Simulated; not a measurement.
Born–Oppenheimer molecular dynamics of BH5InNOS (10 atoms, charge 0, multiplicity 1). It starts at the highest image of a converged band. Of that band: Neighbouring images differ by up to 3.2 eV, so the band resolves the path poorly. A vibrational analysis at the climbing image gives one clearly imaginary mode, 1421i cm⁻¹: a first-order saddle point.

Level of theory: RKS BHLYP/def2-SVP.

```yaml
ensemble: NVE (velocity Verlet)
time_step: 0.5 fs
steps_asked: 200
starting_velocities_drawn_for: 100 K
seed: 9306
```

Frames 5 fs apart, positions in Å, forces in eV/Å.

Velocities at 0.0 fs (Å/ps):

```
N -0.87 0.56 -0.61
In 0.04 0.53 1.07
O 0.66 -1.65 -2.92
B 4.17 -2.25 -2.61
S -1.28 -0.59 -0.31
H 0.07 -17.97 -1.05
H 12.60 6.76 -4.62
H -4.99 6.65 -10.65
H -12.68 7.75 -16.09
H -2.04 -2.27 3.34
```

```xyz
10
Properties=species:S:1:pos:R:3:forces:R:3 time_fs=0.0 energy_less_start_eV=0.000 T=100
N 0.904 1.231 1.627 0.00 0.00 0.00
In 0.695 0.246 -0.129 0.00 0.01 0.00
O 1.938 1.151 -1.411 0.00 0.00 0.00
B -0.522 -1.565 -0.563 0.01 -0.01 0.00
S -2.297 -1.687 -0.919 -0.01 0.00 -0.01
H 1.698 1.842 1.739 0.00 0.00 0.00
H 0.660 0.818 2.512 0.00 0.00 0.00
H 1.993 0.780 -2.288 0.00 0.00 0.00
H -1.924 -2.287 0.286 0.00 0.00 0.01
H -3.145 -0.530 -0.853 0.00 0.00 0.00
10
Properties=species:S:1:pos:R:3:forces:R:3 time_fs=5.0 energy_less_start_eV=-0.010 T=110
N 0.898 1.234 1.621 0.48 0.29 0.68
In 0.695 0.249 -0.124 0.00 -0.07 -0.40
O 1.942 1.142 -1.427 -0.07 0.05 0.30
B -0.500 -1.576 -0.577 0.14 0.00 -0.26
S -2.303 -1.690 -0.923 0.43 0.15 -0.63
H 1.743 1.790 1.730 -0.28 -0.09 -0.16
H 0.702 0.824 2.528 -0.10 -0.02 -0.33
H 1.965 0.819 -2.321 -0.04 -0.10 -0.11
H -2.005 -2.265 0.262 -0.50 -0.09 0.63
H -3.159 -0.546 -0.822 -0.07 -0.11 0.27
10
Properties=species:S:1:pos:R:3:forces:R:3 time_fs=10.0 energy_less_start_eV=-0.218 T=311
N 0.898 1.240 1.624 -0.01 0.13 -0.16
In 0.695 0.251 -0.119 -0.02 -0.04 -0.64
O 1.944 1.134 -1.439 -0.10 -0.08 0.02
B -0.475 -1.587 -0.597 0.13 -0.06 -0.34
S -2.306 -1.692 -0.929 0.79 -0.31 0.82
H 1.760 1.744 1.695 0.36 0.35 0.08
H 0.714 0.809 2.506 -0.16 -0.25 0.34
H 1.928 0.844 -2.353 -0.05 0.00 0.30
H -2.208 -2.243 0.332 -0.90 0.47 -0.71
H -3.188 -0.588 -0.731 -0.04 -0.23 0.28
10
Properties=species:S:1:pos:R:3:forces:R:3 time_fs=15.0 energy_less_start_eV=-0.376 T=463
N 0.901 1.249 1.628 0.48 0.08 0.43
In 0.695 0.254 -0.116 0.07 0.02 -0.84
O 1.945 1.125 -1.449 -0.12 0.06 0.56
B -0.449 -1.600 -0.623 -0.39 -0.14 0.14
S -2.303 -1.695 -0.930 0.10 0.53 0.59
H 1.799 1.739 1.676 -0.57 -0.26 0.25
H 0.705 0.767 2.506 0.24 0.34 -0.43
H 1.879 0.858 -2.357 -0.05 -0.13 -0.19
H -2.591 -2.155 0.291 0.16 -0.74 -0.01
H -3.224 -0.673 -0.592 0.08 0.25 -0.50
10
Properties=species:S:1:pos:R:3:forces:R:3 time_fs=20.0 energy_less_start_eV=-0.173 T=268
N 0.908 1.259 1.635 -0.44 -0.14 -0.60
In 0.696 0.256 -0.115 0.06 0.03 -0.82
O 1.943 1.116 -1.453 -0.18 -0.06 0.12
B -0.431 -1.616 -0.646 -0.75 -0.26 0.66
S -2.300 -1.695 -0.926 -0.93 0.58 1.32
H 1.786 1.723 1.711 0.61 0.40 0.12
H 0.728 0.761 2.478 -0.12 -0.27 0.61
H 1.822 0.853 -2.364 0.04 0.01 0.16
H -2.932 -2.214 0.195 1.37 -0.89 -0.79
H -3.237 -0.699 -0.559 0.34 0.59 -0.78
10
Properties=species:S:1:pos:R:3:forces:R:3 time_fs=25.0 energy_less_start_eV=-0.438 T=524
N 0.914 1.268 1.639 0.59 -0.15 0.85
In 0.696 0.259 -0.115 -0.07 -0.13 -0.70
O 1.940 1.107 -1.454 -0.13 -0.01 0.07
B -0.429 -1.638 -0.655 -0.95 -0.32 0.79
S -2.303 -1.690 -0.914 0.43 1.13 -0.16
H 1.815 1.746 1.766 -0.65 -0.30 -0.26
H 0.746 0.744 2.503 0.00 0.33 -0.54
H 1.770 0.843 -2.356 0.09 0.02 0.04
H -2.991 -2.471 -0.052 0.59 -0.24 -0.15
H -3.179 -0.614 -0.690 0.10 -0.33 0.05
10
Properties=species:S:1:pos:R:3:forces:R:3 time_fs=30.0 energy_less_start_eV=-0.330 T=419
N 0.923 1.273 1.649 -0.50 -0.33 -0.59
In 0.696 0.261 -0.117 -0.38 -0.32 -0.33
O 1.934 1.098 -1.453 0.00 0.12 0.16
B -0.448 -1.666 -0.647 -0.62 -0.08 0.64
S -2.302 -1.677 -0.902 2.26 0.08 -0.60
H 1.788 1.751 1.776 0.62 0.39 -0.08
H 0.746 0.757 2.484 -0.21 -0.29 0.53
H 1.739 0.834 -2.345 0.08 -0.03 -0.23
H -2.905 -2.775 -0.356 -0.22 0.96 -0.16
H -3.118 -0.587 -0.812 -1.04 -0.49 0.65
10
Properties=species:S:1:pos:R:3:forces:R:3 time_fs=35.0 energy_less_start_eV=-0.497 T=581
N 0.930 1.273 1.656 0.21 -0.28 0.02
In 0.696 0.262 -0.119 -0.58 -0.55 0.08
O 1.928 1.090 -1.452 -0.03 0.04 -0.41
B -0.480 -1.696 -0.625 -0.20 0.39 0.43
S -2.285 -1.664 -0.894 1.64 0.17 -0.22
H 1.808 1.789 1.759 -0.52 -0.36 0.02
H 0.721 0.755 2.510 0.22 0.37 -0.34
H 1.732 0.828 -2.353 0.18 0.10 0.21
H -2.861 -2.879 -0.689 -0.40 0.84 -0.06
H -3.270 -0.685 -0.802 -0.52 -0.72 0.27
10
Properties=species:S:1:pos:R:3:forces:R:3 time_fs=40.0 energy_less_start_eV=-0.593 T=673
N 0.936 1.268 1.659 -0.38 -0.38 -0.86
In 0.694 0.263 -0.122 -0.63 -0.71 0.48
O 1.922 1.083 -1.454 0.04 0.17 0.03
B -0.516 -1.716 -0.593 0.47 0.81 0.20
S -2.257 -1.648 -0.888 -1.04 0.44 -0.01
H 1.784 1.792 1.750 0.34 0.21 0.09
H 0.725 0.797 2.517 -0.04 -0.12 0.30
H 1.758 0.831 -2.355 0.05 -0.05 -0.23
H -2.900 -2.812 -1.039 0.23 -0.28 0.03
H -3.526 -0.933 -0.724 0.96 -0.08 -0.03
10
Properties=species:S:1:pos:R:3:forces:R:3 time_fs=45.0 energy_less_start_eV=-0.324 T=413
N 0.939 1.257 1.651 0.26 -0.06 -0.06
In 0.691 0.262 -0.123 -0.64 -0.89 0.67
O 1.916 1.079 -1.458 -0.01 0.11 -0.22
B -0.541 -1.720 -0.557 1.22 1.11 0.03
S -2.237 -1.631 -0.883 -2.46 -1.37 -0.80
H 1.786 1.808 1.753 -0.23 -0.10 -0.11
H 0.731 0.835 2.548 -0.06 -0.01 -0.28
H 1.801 0.833 -2.373 0.02 -0.02 0.10
H -2.872 -2.769 -1.370 1.12 0.27 0.41
H -3.587 -1.193 -0.639 0.78 0.96 0.28
10
Properties=species:S:1:pos:R:3:forces:R:3 time_fs=50.0 energy_less_start_eV=-0.328 T=417
N 0.945 1.245 1.640 0.23 0.09 -0.06
In 0.687 0.259 -0.123 -0.57 -0.96 0.68
O 1.910 1.076 -1.464 -0.02 0.13 -0.15
B -0.541 -1.698 -0.520 1.24 1.31 -0.22
S -2.232 -1.623 -0.883 0.24 -0.91 -0.77
H 1.766 1.824 1.737 -0.06 0.02 -0.06
H 0.718 0.860 2.545 -0.10 -0.10 -0.15
H 1.848 0.826 -2.384 -0.05 -0.06 0.14
H -2.633 -2.684 -1.614 -0.39 -0.15 0.41
H -3.490 -1.253 -0.495 -0.52 0.63 0.18
10
Properties=species:S:1:pos:R:3:forces:R:3 time_fs=55.0 energy_less_start_eV=-0.138 T=234
N 0.953 1.234 1.626 0.02 0.08 -0.38
In 0.681 0.254 -0.122 -0.27 -0.66 0.56
O 1.904 1.075 -1.472 -0.08 0.20 0.28
B -0.515 -1.648 -0.489 0.31 0.92 -0.73
S -2.227 -1.621 -0.888 1.17 -0.02 0.28
H 1.740 1.850 1.712 0.16 0.17 0.16
H 0.683 0.860 2.515 -0.04 -0.08 0.19
H 1.882 0.799 -2.379 -0.09 -0.18 -0.18
H -2.466 -2.623 -1.752 -1.25 -0.11 0.62
H -3.463 -1.177 -0.332 0.06 -0.32 -0.79
```

Of the whole run (100 fs, mean temperature of the second half 428 K): The conserved energy stayed within 0.084 meV per atom of its start (net change -0.029 meV per atom), so the integration is sound. The system heated up, since it started high on the potential surface and ran downhill. A run of 0.1 ps of so small a system gives no equilibrium averages. The orbitals stay closed-shell, which can raise the energy where a bond breaks towards radicals; this wasn't checked here.

Time of the run: 10 min on 2 threads of Arm Neoverse V2, with other jobs on the host, peak memory 0.27 GiB.
